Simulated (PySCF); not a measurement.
C₂H₅FGaN, neutral, multiplicity 1. Atoms are numbered in the order given.

```xyz
10

Ga    -0.8824     0.0317    -0.8742
H     -0.8540    -1.3910    -1.5329
H     -2.1118     0.7282    -0.1944
F      0.2812     1.1749    -1.5907
C      2.0206    -0.6172     2.8557
C      1.0805    -0.4677     1.7489
N      0.3443    -0.3460     0.8738
H      2.0021     0.2892     3.4773
H      3.0338    -0.7653     2.4558
H      1.7370    -1.4863     3.4661
```

Coordinates come from a ωB97X-D3(BJ)/def2-SVP optimisation. The structure was generated by enumeration; whether it is a known compound was not checked.

Method: PBE0/pcSseg-1 (PySCF).

GIAO shieldings, no solvent; atoms alike by connectivity are averaged. δ = σ(ref) − σ: ¹H against TMS (σ = 31.56 ppm); ¹⁹F against CFCl3 (σ = 167.2 ppm); ¹³C against TMS (σ = 186.3 ppm); ¹⁵N against NH3 (σ = 267.4 ppm), references at their B3LYP-D3(BJ)/def2-TZVP geometries, non-relativistic.

```csv
nucleus,atoms,count,δ (ppm)
¹H,"H2, H3",2,4.77
¹H,"H8, H9, H10",3,2.51
¹⁹F,F4,1,-215.8
¹³C,C6,1,125.0
¹³C,C5,1,4.4
¹⁵N,N7,1,254.5
```
